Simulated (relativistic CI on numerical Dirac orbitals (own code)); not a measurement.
## Crystal-field levels of Hs4+, 6d4

Calculated by Dirac-Coulomb-Breit CI, separate exchange-only KLI orbitals for each configuration, a model potential for QED, valence Slater integrals scaled by 0.9, one configuration in a parametric crystal field (own radial code). With so little scaling, terms lie 10 to 35 % too far apart, which can change the order of excited levels.

Field parameters in Wybourne normalisation: Oh B⁴₀ = 21Dq, B⁴₄ = √(5/14) B⁴₀. The field is a parameter set, without covalency.

S and J are read from ⟨S²⟩ = S(S + 1) and ⟨J²⟩ = J(J + 1) of each level; they are not fictitious spins.

Oh, 10Dq = 9500 cm⁻¹, the lowest 10 levels:

| E (cm⁻¹) | Degeneracy | Irrep | S | J |
| --- | --- | --- | --- | --- |
| 0.0 | 1 | A1 | 1.40 | 1.16 |
| 10068 | 3 | T1 | 1.71 | 1.75 |
| 15224 | 2 | E | 1.74 | 2.30 |
| 16563 | 3 | T2 | 1.64 | 3.11 |
| 18923 | 1 | A2 | 1.83 | 3.01 |
| 18956 | 3 | T2 | 1.28 | 3.28 |
| 20392 | 2 | E | 1.14 | 3.88 |
| 20910 | 3 | T1 | 1.32 | 3.54 |
| 21232 | 1 | A1 | 1.33 | 3.73 |
| 23623 | 3 | T1 | 1.33 | 3.65 |

Oh, 10Dq = 17100 cm⁻¹, the lowest 16 levels:

```
E (cm⁻¹)  Degeneracy  Irrep     S     J
     0.0           1     A1  1.27  2.09
   10208           3     T1  1.51  2.64
   15153           2      E  1.43  2.81
   15707           3     T2  1.12  3.80
   20530           3     T2  1.65  2.87
   20864           1     A2  1.87  3.01
   21280           2      E  1.36  3.65
   22791           3     T1  1.38  3.29
   23046           1     A1  1.48  3.36
   27590           3     T1  1.16  4.01
   28483           3     T2  1.10  4.00
   29511           1     A1  1.50  3.55
   30084           2      E  1.08  4.31
   31655           3     T2  1.28  3.35
   33085           3     T1  1.56  3.35
   35240           2      E  0.97  3.86
```

Oh, 10Dq = 24700 cm⁻¹, the lowest 10 levels:

| E (cm⁻¹) | Degeneracy | Irrep | S | J |
| --- | --- | --- | --- | --- |
| 0.0 | 1 | A1 | 1.15 | 2.73 |
| 9927 | 3 | T1 | 1.30 | 3.24 |
| 14552 | 3 | T2 | 0.91 | 3.95 |
| 14623 | 2 | E | 1.12 | 3.25 |
| 23903 | 2 | E | 1.48 | 3.63 |
| 23927 | 3 | T2 | 1.66 | 3.07 |
| 24770 | 1 | A2 | 1.90 | 3.01 |
| 25858 | 3 | T1 | 1.59 | 3.05 |
| 26269 | 1 | A1 | 1.63 | 3.14 |
| 28375 | 3 | T2 | 0.97 | 4.11 |

Oh, 10Dq = 32300 cm⁻¹, the lowest 10 levels:

```
E (cm⁻¹)  Degeneracy  Irrep     S     J
     0.0           1     A1  1.07  3.15
    9434           3     T1  1.17  3.57
   13639           3     T2  0.84  3.99
   13935           2      E  0.97  3.46
   25861           2      E  0.89  4.30
   25893           3     T2  0.87  4.10
   29969           1     A2  1.91  3.01
   30519           3     T1  1.72  2.91
   30552           3     T2  1.72  3.10
   30922           1     A1  1.73  3.01
```

Oh, 10Dq = 39900 cm⁻¹, the lowest 16 levels:

| E (cm⁻¹) | Degeneracy | Irrep | S | J |
| --- | --- | --- | --- | --- |
| 0.0 | 1 | A1 | 1.02 | 3.42 |
| 8961 | 3 | T1 | 1.10 | 3.74 |
| 12991 | 3 | T2 | 0.82 | 4.00 |
| 13363 | 2 | E | 0.91 | 3.57 |
| 25537 | 3 | T2 | 0.60 | 4.25 |
| 25708 | 2 | E | 0.56 | 4.42 |
| 35956 | 1 | A2 | 1.92 | 3.01 |
| 36104 | 3 | T2 | 1.86 | 2.90 |
| 36221 | 3 | T1 | 1.79 | 2.86 |
| 36382 | 2 | E | 1.81 | 2.99 |
| 36501 | 1 | A1 | 1.77 | 2.86 |
| 37913 | 1 | A1 | 0.57 | 4.00 |
| 45329 | 3 | T1 | 0.97 | 4.45 |
| 49757 | 1 | A1 | 1.09 | 4.11 |
| 50070 | 3 | T1 | 1.18 | 3.87 |
| 50105 | 3 | T2 | 0.95 | 3.88 |

Levels of this model without a field, named by their leading LS term: ³P0 0, ⁵D1 9782, ⁵D2 16230, ⁵D3 19915, ³F4 19927, ⁵D0 28376, ³H4 29961, ³G3 32837 cm⁻¹.
